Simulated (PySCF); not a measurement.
Cartesian coordinates in Å; atom numbers follow the order of the lines, from 1:
```xyz
10

Cu   -0.0271   -0.4962    0.3929
N     0.0560   -0.6887    2.3118
H    -0.8157   -0.4044    2.7622
H     0.7995   -0.1201    2.7211
H     0.2339   -1.6539    2.5956
O    -0.1104   -0.4646   -1.3869
C    -0.0229    0.6699   -2.1497
H    -0.8786    1.3798   -2.0309
H    -0.0042    0.4160   -3.2336
H     0.8941    1.2854   -1.9780
```

- σ from GIAO-B3LYP/pcSseg-1 (pcSseg-2 on Cu)
- geometry: PBE0-D3(BJ)/def2-SVP
- run in PySCF
- no relativistic terms, no solvent model, one conformer, rapidly exchanging positions averaged

Shifts are taken against calculated references (same method and geometry level): 13C (σref 179.24) and 1H (σref 31.38) vs TMS; 15N (σref 263.54) against NH3; H2O for 17O (σref 334.04).

```csv
atoms,nucleus,count,δ (ppm)
H3/H4/H5,1H,3,1.43
N2,15N,1,3.8
O6,17O,1,-26.8
C7,13C,1,?
H8/H9/H10,1H,3,?
```

Task: Fill in the missing shifts.

Result: 
- C7: 61.2 ppm, carbon bonded to O, 3 H
- H8/H9/H10: 3.98 ppm, hydrogen on a carbon bonded to O

The OH or NH signal is concentration- and solvent-dependent in practice; the value given is the gas-phase one. Shifts are as computed, not scaled to solution data. Of 1211 compounds with measured shifts, 218 miss one by over three times the rms of a fit or turn the order of signals round; such compounds aren't used in these exercises. Experimental scales use liquid or dissolved standards, which lie at an offset from isolated NH3 (liquid NH3: subtract about 20 ppm) and H2O (liquid H2O: subtract about 36 ppm).

Cost: the B3LYP/pcSseg-1 Cu:pcSseg-2 NMR shielding run behind this (10 atoms in its input) needed 32 s of wall time on one thread of Intel Xeon at 2.5 GHz, with a peak memory of 0.86 GiB. The host was shared, so the time is rough.
